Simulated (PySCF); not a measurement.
C₂H₉AlOSi (SMILES [CH3][Al]([CH3])[O][SiH3]), singlet, at a GFN2-xTB geometry (such geometries of metal compounds can be far from the true shape).

PySCF was given this input:
```python
from pyscf import gto, scf, dft, solvent

mol = gto.M(
    atom='''
Al    0.17353562    0.80318835    0.52525980
C     1.73236803    1.89842634   -0.06453275
H     2.66410766    1.32706880   -0.01074402
H     1.87075494    2.80145181    0.53304800
H     1.62685401    2.21034936   -1.10814808
C    -1.07452947    1.13168095    2.04567561
H    -1.05816645    0.30318028    2.76034418
H    -2.10951374    1.21472372    1.70009818
H    -0.84256619    2.04322756    2.59967787
O    -0.13011536   -0.58757114   -0.38184903
Si   -0.41679462   -1.92645875   -1.26057812
H    -1.60304102   -2.57515410   -0.69869831
H     0.76773091   -2.77975071   -1.14602946
H    -0.64310699   -1.49619721   -2.64189698
''',
    basis='6-31g',
    verbose=4,
)

mf = dft.RKS(mol)
mf.xc = 'pbe'
mf = mf.ddCOSMO()
mf.with_solvent.eps = 32.613
mf.kernel()
```

Q: What does this run give for the HOMO-LUMO gap, number of basis functions, Mulliken (on the basis functions themselves) charges in atom order, HOMO energy, nuclear repulsion energy, total energy?

A: 
```
Item                                                                                                                                                                                                   Result
------------------------------------------------------------------  -----------------------------------------------------------------------------------------------------------------------------------------
HOMO-LUMO gap                                                                                                                                                                                         5.23 eV
number of basis functions                                                                                                                                                                                  71
Mulliken (on the basis functions themselves) charges in atom order  Al1 1.11, C2 -0.83, H3 0.18, H4 0.17, H5 0.18, C6 -0.83, H7 0.18, H8 0.18, H9 0.17, O10 -0.97, Si11 0.78, H12 -0.11, H13 -0.11, H14 -0.11
HOMO energy                                                                                                                                                                                          -5.83 eV
nuclear repulsion energy                                                                                                                                                                          269.1121 Eh
total energy                                                                                                                                                                                     -688.2437 Eh
```
